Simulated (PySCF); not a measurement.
All values below come from PBE-D3(BJ)/def2-TZVP // PBE0-D3(BJ)/def2-SVP in PySCF. Isolated molecules, 0 K electronic values unless said otherwise. Delta-SCF ions had no search for a lower state. Excitations are Tamm–Dancoff values on a coarser integration grid. The basis has no diffuse functions, so Rydberg states are missing or too high.

Reference species (SMILES): `CC1(C)C=Cc2ccccc21` (neutral, multiplicity 1).

```yaml
T1 excitation (TDA): 3.17 eV
brightest of the four lowest singlets (TDA): 5.34 eV
vertical ionisation energy (Delta-SCF): 7.82 eV
HOMO–LUMO gap: 3.71 eV
```

Changed species: `c1ccc2occc2c1` (E = O; the reference has E = C(C)(C)).

Question: Predict the effect on the T1 excitation (TDA), brightest of the four lowest singlets (TDA), vertical ionisation energy (Delta-SCF) and HOMO–LUMO gap.

Answer: the T1 excitation (TDA) goes up by 0.33 eV, to 3.50 eV; the brightest of the four lowest singlets (TDA) increases by 0.75 eV, to 6.09 eV; the vertical ionisation energy (Delta-SCF) rises by 0.35 eV, to 8.17 eV; the HOMO–LUMO gap rises by 0.29 eV, to 4.00 eV.
